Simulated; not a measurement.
Computed with an electronic-structure code on PBE0-D4/def2-TZVP structures; ΔE is electronic, products minus reactants. CCSD(T)/CBS is the MP2 limit (def2-TZVPP, def2-QZVPP) plus CCSD(T) − MP2 in def2-TZVPP, frozen cores. Functionals use def2-TZVPP. For Ge outer-core shells are correlated without core-valence functions, which leaves a few kJ/mol of doubt a bond. Scalar relativity is left out up to krypton. Each species was taken in one conformer, which may not be the lowest.

Consider the substitution at a C–Si bond: `C=C[SiH2]BF` + `[NH2][GeH2][F]` → `C=C[NH][GeH2][F]` + `FB[SiH3]`.

| level | ΔE (kJ/mol) |
| --- | --- |
| r2SCAN-D4 | 30.2 |
| MP2/def2-QZVPP | 39.2 |

(1) What does CCSD(T)/CBS give? (An estimate is asked.)

Largest T1 diagnostic among the species: 0.014.

## Answers

(1) The program gave: +40.2 kJ/mol. The listed levels differ from it by -10.0, -1.0 kJ/mol.

From PBE to PBE0 (25 % exact exchange), in def2-TZVPP and without D4, ΔE moves by +3.1 kJ/mol.

CCSD(T)/CBS has its own doubt, a few kJ/mol and more with outer-core shells, so smaller differences from it don't rank the levels.

Wall times of runs on species here: CCSD(T)/def2-TZVPP single point (4 runs), 4.3 s to 5.2 min each. They ran on 2 to 4 threads of AMD EPYC 7R13 or Arm Neoverse V1 (where recorded), plus one NVIDIA H100 GPU for one of the runs. Some shared hosts and GPUs; development build.
